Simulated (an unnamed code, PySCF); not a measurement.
System: CH₄Si, charge 0, multiplicity 3. 
Coordinates optimised at B3LYP-D3(BJ)/def2-TZVP (unnamed code):
```xyz
6

C     -1.2198    -0.0966     0.1066
Si     0.6007     0.0846    -0.1303
H     -1.9489     0.2251    -0.6275
H     -1.6469    -0.5389     1.0027
H      1.2929    -1.2349    -0.1136
H      1.2109     0.9443     0.9229
```
Charge 0, spin multiplicity 3.

Dipole moments at this geometry, in debye (magnitudes).

```csv
level,program,dipole (D)
HF/def2-TZVPD,PySCF,0.79
SVWN5/def2-TZVPD,unnamed code,0.69
PBE0/def2-TZVPD,unnamed code,0.76
BHLYP/def2-TZVPD,unnamed code,0.74
r2SCANh/def2-TZVPD,unnamed code,0.77
r2SCAN0/def2-TZVPD,unnamed code,0.77
CAM-B3LYP/def2-TZVPD,unnamed code,0.73
wB97M-V/def2-TZVPD,unnamed code,0.75
CCSD(T)/aug-cc-pV(D+d)Z,unnamed code,0.72
```
